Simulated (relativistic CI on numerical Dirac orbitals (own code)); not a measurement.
**Hs¹⁹⁺: q coefficients and field-shift factors**

These numbers are calculated, not measured: Dirac-Coulomb-Breit CI, separate exchange-only KLI orbitals for each configuration, derivatives by finite differences, unscaled Slater integrals, QED left out (own radial code, finite nucleus).

CI space (outside the closed core [Xe] 4f14 5d10): 5f8.6s2.6p, 5f10.6s. The list is cut by size and lacks configurations that can hold low levels.

With x = (α/α₀)² − 1 an excitation energy changes as ω = ω₀ + qx; K = 2q/ω₀ is the relative enhancement. Terms are leading LS components, so labels can repeat. The field-shift factor is F = δν/δ⟨r²⟩ for the transition from the lowest level.

Lowest level 5f8.6s2.6p 6F°_11/2.

| Level | ω₀ (cm⁻¹) | q (cm⁻¹) | K | F (GHz/fm²) |
| --- | --- | --- | --- | --- |
| 5f8.6s2.6p 6G°_13/2 | 8591.5 | 5565 | 1.3 | -11.6 |
| 5f8.6s2.6p 4D°_7/2 | 8633.9 | -3353 | -0.777 | -4.67 |
| 5f8.6s2.6p 4F°_9/2 | 14507.8 | -362.4 | -0.05 | -8.86 |
| 5f8.6s2.6p 8F°_9/2 | 22152.6 | 26900 | 2.43 | 22.1 |
| 5f8.6s2.6p 4P°_3/2 | 23615.2 | 3993 | 0.338 | 0.502 |
| 5f8.6s2.6p 6F°_5/2 | 26508.8 | 9040 | 0.682 | 5.38 |
| 5f8.6s2.6p 6G°_11/2 | 31116.5 | 18670 | 1.2 | 14.2 |
| 5f8.6s2.6p 6D°_5/2 | 32596.6 | 24970 | 1.53 | 9.3 |
| 5f8.6s2.6p 6F°_1/2 | 36240.0 | 23540 | 1.3 | 21.7 |
| 5f8.6s2.6p 8G°_7/2 | 36872.0 | 25820 | 1.4 | 17.1 |
| 5f8.6s2.6p 4L°_13/2 | 41916.2 | 16660 | 0.795 | 9.84 |
| 5f8.6s2.6p 6F°_11/2 | 43533.5 | 34730 | 1.6 | 2.84 |
| 5f8.6s2.6p 6F°_3/2 | 44457.2 | 33600 | 1.51 | 16.6 |
| 5f8.6s2.6p 6D°_1/2 | 45934.7 | 34750 | 1.51 | 3.99 |
| 5f8.6s2.6p 4I°_9/2 | 50724.1 | 19420 | 0.766 | 15.9 |
| 5f8.6s2.6p 8F°_7/2 | 51288.6 | 34280 | 1.34 | 15.4 |
| 5f8.6s2.6p 4I°_15/2 | 54239.5 | 19060 | 0.703 | 19.2 |
| 5f8.6s2.6p 4L°_19/2 | 55613.8 | 23820 | 0.857 | 16.6 |
| 5f8.6s2.6p 4M°_21/2 | 56059.3 | 23020 | 0.821 | 16.1 |
| 5f8.6s2.6p 4H°_13/2 | 58041.6 | 27940 | 0.963 | 8.63 |
| 5f8.6s2.6p 6P°_7/2 | 58383.2 | 43860 | 1.5 | 35.9 |
| 5f8.6s2.6p 4K°_17/2 | 59293.0 | 21830 | 0.736 | 21.8 |
| 5f8.6s2.6p 4I°_11/2 | 59353.4 | 25670 | 0.865 | 21.6 |

At this charge energies of transitions that change n are usually good to better than 1 %, and those within a shell (Δn = 0) to a few per cent. Terms inside the open d or f shell come out 10 to 20 % too wide with unscaled integrals.
